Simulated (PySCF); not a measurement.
Coordinates in bohr (charge 1 multiplicity 8):
```
Cm    0.0000    0.0000   -0.2822
F     2.8872    0.0000    2.1135
F    -2.8872    0.0000    2.1135
```

Computed with UPBE in PySCF with Cm Stuttgart RSC 1997 with ECP60, F def2-SVP; scalar-relativistic core potentials, no spin–orbit coupling; density-fitted integrals.

This geometry of CmF₂⁺ is a stationary point at this level.

(1) What is the point group?

(2) Is it a minimum?

(3) What are the dipole moment and the gap between the highest occupied and lowest empty levels of either spin?

(4) Give the atomic charges and bond orders.

Results:

(1) C2v.

(2) Yes: all harmonic wavenumbers are real.

(3) 5.30 D about the centre of mass and 3.03 eV.

(4) 
| atom | Mulliken | Löwdin | polar tensor | spin (Mulliken) | Mayer order to Cm1 |
| --- | --- | --- | --- | --- | --- |
| Cm1 | 1.51 | 0.77 | 2.25 | 6.92 | – |
| F2,3 | -0.26 | 0.12 | -0.62 | 0.04 | 1.29 |

Other isomers or separated fragments may lie lower. Open d and f shells are described by one determinant, and the ground state may have another occupation or spin. The pruned grid is coarse for the open f shell: energies are uncertain by about 2 kJ/mol and soft modes are noisy. No spin–orbit coupling is included, which matters more the heavier the element.

The PySCF run behind this (3 atoms in its input) took 44 s of wall time on 4 threads (processor not recorded).
